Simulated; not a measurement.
Pu45+, 49 electrons, occupied as [Kr] 4d10 5s2 5p1 (not the ground configuration).

Calculated with a radial shooting solver on a logarithmic mesh with Libxc functionals: scalar-relativistic Kohn-Sham, SCAN, spin-polarised, spherical densities, finite nucleus; open shells are filled with parallel spins first (spin-orbit coupling, left out, can overturn this in heavy ions); meta-GGA in the generalised Kohn-Sham scheme; Fermi nuclear charge, rms radius 5.8948 fm.

Energy parts (eV):
| part | energy |
|---|---|
| total | -767925.77 |
| kinetic | 917132.94 |
| electron-nucleus | -1848598.17 |
| Hartree | 174523.59 |
| exchange-correlation | -10984.13 |

Orbitals (lengths in bohr, moments of r in powers of bohr; r(90%) holds 90 % of the orbital's charge):
orbital	occ.	eigenvalue (eV)	r(90%)
1s up	1	-124376.6	0.0245
1s down	1	-124376.1	0.0245
2s up	1	-25178.26	0.0868
2s down	1	-25177.89	0.0868
2p up	3	-21131.50	0.0851
2p down	3	-21130.97	0.0851
3s up	1	-7953.412	0.209
3s down	1	-7953.075	0.209
3p up	3	-6825.662	0.219
3p down	3	-6825.228	0.219
3d up	5	-5887.738	0.206
3d down	5	-5887.193	0.206
4s up	1	-3384.850	0.415
4s down	1	-3384.182	0.415
4p up	3	-2984.607	0.443
4p down	3	-2983.946	0.443
4d up	5	-2613.512	0.453
4d down	5	-2612.500	0.453
5s up	1	-1821.018	0.722
5s down	1	-1815.449	0.721
5p up	1	-1651.614	0.768

The highest occupied level is 5p up at -1651.6 eV. The density falls to 0.001 e/bohr^3 at r = 1.16 bohr. The spin density at the nucleus is -4.24 e/bohr^3 (1s -11.74, 2s 3.94, 3s 21.05, 4s 44.43, 5s -61.93). Summed over all electrons, <r^2> = 3.323 bohr^2, which gives a Langevin (diamagnetic) susceptibility term of -2.63 x 10^-6 cm^3/mol.

Empty levels of this run are not shown, since the potential may be unsettled where no density lies.

Timing: the run behind this took 0.33 s (wall time) on one thread (processor not recorded).
